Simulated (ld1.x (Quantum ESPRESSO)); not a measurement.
## Configuration tests for vanadium (V) (ultrasoft)

ld1.x (Quantum ESPRESSO) 7.5 input, shortened:

```
&input
   title='V', zed=23., rel=1, dft='PW91', iswitch=3,
   config='[Ar] 3d3 4s2 4p0'
 /
 &inputp
   pseudotype=3, tm=.true., lloc=-1, rcloc=1.35,
   nlcc=.false.,
   which_augfun='PSQ', rmatch_augfun_nc=.true.
 /
6
3S  1  0   2.00   0.00  1.55  1.80  0.0
4S  2  0   2.00   0.00  1.55  1.80  0.0
3P  2  1   6.00   0.00  1.70  1.80  0.0
4P  3  1   0.00   0.00  1.70  1.80  0.0
3D  3  2   3.00   0.00  1.90  2.15  0.0
3D  3  2   0.00   0.10  1.90  2.15  0.0
 &test
   configts(1)='3s2 3p6 3d3 4s2 4p0'
 /
```

Energies are relative to the spin-unpolarised reference configuration 3s2 3p6 3d3 4s2 4p0; without spin polarisation the order of configurations can differ from experiment.

Its overlap operator is not positive definite in a basis up to 400 Ry (lowest eigenvalue p -6.61), so the file is unfit for use: the generalised eigenproblem breaks down once the basis is large enough, and its test numbers describe a broken file.

| valence configuration | charge | ΔE all-electron (eV) | error AE − PS (meV) |
| --- | --- | --- | --- |
| 3s2 3p6 3d3 4s1 4p0 | +1 | 7.786 | -0.9 |
| 3s2 3p6 3d3 4s0 4p0 | +2 | 22.109 | -3.7 |
| 3s2 3p6 3d2 4s0 4p0 | +3 | 51.106 | -105 |
| 3s2 3p6 3d3 4s1.5 4p0 | +0.5 | 3.116 | -0.3 |
| 3s2 3p6 3d3 4s0 4p1 | +1 | 11.904 | +1.8 |
| 3s2 3p6 3d4 4s0 4p0 | +1 | 7.208 | +3.3 |
| 3s2 3p6 3d3.5 4s1.5 4p0 | 0 | 0.045 | 0.0 |

Levels in the configuration 3s2 3p6 3d3 4s1.5 4p0:

```csv
level,all-electron (eV),pseudo (eV)
3s,-73.868,-73.864
3p,-47.718,-47.713
3d,-8.807,-8.806
4s,-7.756,-7.756
```

The ghost test of this file was not conclusive.

Time and hardware: the run behind this took 2.5 s of wall time on one thread (processor not recorded).
